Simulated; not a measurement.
Reactions of CH₇FGeSi (`F[CH]([SiH3])[GeH3]`).

Gas-phase electronic energies from the program, PBE0-D4/def2-TZVP geometries. CBS: MP2 limit from def2 TZ/QZ plus the TZ coupled-cluster correction, frozen cores. This one scheme is used for every species. DFT in def2-TZVPP. For Ge, Mg outer-core shells are correlated without core-valence functions, which leaves a few kJ/mol of doubt a bond. Scalar relativity is left out up to krypton. Each species was taken in one conformer, which may not be the lowest.

| reaction | ωB97M-V (kJ/mol) | PBE-D4 (kJ/mol) |
| --- | --- | --- |
| `F[CH]([SiH3])[GeH3]` + `C[BH][AlH2]` → `C[B]([AlH2])[GeH3]` + `FC[SiH3]` | -22 | -31 |
| `F[CH]([SiH3])[GeH3]` + dimethylamine → `C[N](C)[GeH3]` + `FC[SiH3]` | -18 | -14 |
| `F[CH]([SiH3])[GeH3]` + `BN[SiH3]` → `BN([SiH3])[SiH3]` + `F[CH2][GeH3]` | -51 | -42 |
| `F[CH]([SiH3])[GeH3]` + `NBS` → `NB[S][GeH3]` + `FC[SiH3]` | -66 | -65 |
| `F[CH]([SiH3])[GeH3]` + `CB(C)O` → `CB(C)O[SiH3]` + `F[CH2][GeH3]` | -93 | -79 |
| `F[CH]([SiH3])[GeH3]` + `NC(=O)S` → `O=C(S)[NH][GeH3]` + `FC[SiH3]` | -46 | -38 |
| `F[CH]([SiH3])[GeH3]` + `[OH][MgH]` → `[MgH][O][SiH3]` + `F[CH2][GeH3]` | -132 | -120 |
| `F[CH]([SiH3])[GeH3]` + `OC1[SiH2]S1` → `[SiH3]OC1[SiH2]S1` + `F[CH2][GeH3]` | -91 | -80 |
| `F[CH]([SiH3])[GeH3]` + HCl → `[Cl][GeH3]` + `FC[SiH3]` | -94 | -88 |
| `F[CH]([SiH3])[GeH3]` + `OC#C[SiH3]` → `[SiH3]C#C[O][GeH3]` + `FC[SiH3]` | -63 | -57 |

Q: Give the CCSD(T)/CBS values in the same order. (An estimate is asked.)

A: Computed: -25, -20, -53, -65, -94, -47, -134, -92, -88, -61 kJ/mol.

Largest T1 diagnostic: 0.015, for `NC(=O)S`.

Wall-clock times of runs on species here (2 to 14 atoms): PBE-D4/def2-TZVPP single point (23 runs), 0.25 to 5 s each; B97M-V/def2-TZVPP single point (19 runs), 0.7 to 18 s each; PBE0-D4/def2-TZVP relaxation (23 runs), 0.65 s to 5 min each; PBE0-D4/def2-TZVP vibrational analysis (19 runs), 1.5 s to 5.7 min each. They ran on 2 to 4 threads of various AMD EPYC, Arm Neoverse and Intel Xeon processors (where recorded). Some hosts were shared, and the program was a development build.
